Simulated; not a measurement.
The gradient vanishes at this geometry of C2H7AlO (point group Cs).

```xyz
11

C     -1.3140     0.9531    -0.1811
C     -0.6980    -0.2054     0.5921
O      0.5962    -0.4945     0.1428
Al     2.1441    -0.8662    -0.3708
H     -1.3793     0.7144    -1.2525
H     -2.3292     1.1621     0.1886
H     -0.7095     1.8640    -0.0636
H     -1.3332    -1.1042     0.4839
H     -0.6654     0.0423     1.6694
H      3.3703    -0.1300     0.3288
H      2.3178    -1.9356    -1.5375
```
Charge 0, spin multiplicity 1.

**Question.** Minimum or saddle, according to PBE/def2-TZVP, restricted?

**Answer.** First-order saddle, 130i cm⁻¹. Vibrational wavenumbers (cm⁻¹): 130i, 26, 65, 261, 393, 525, 585, 629, 776, 785, 929, 1071, 1138, 1237, 1268, 1344, 1364, 1430, 1444, 1470, 1879, 1885, 2916, 2941, 2969, 3044, 3048. The lowest imaginary mode moves mainly H8, H9, H11, H10, O3. Stepping along it and relaxing lowers the energy by 9.39 kJ/mol: the bonds are kept (that point against this one: sorted bond angles differing by up to 47°), and the point group is then C1 (minimum).
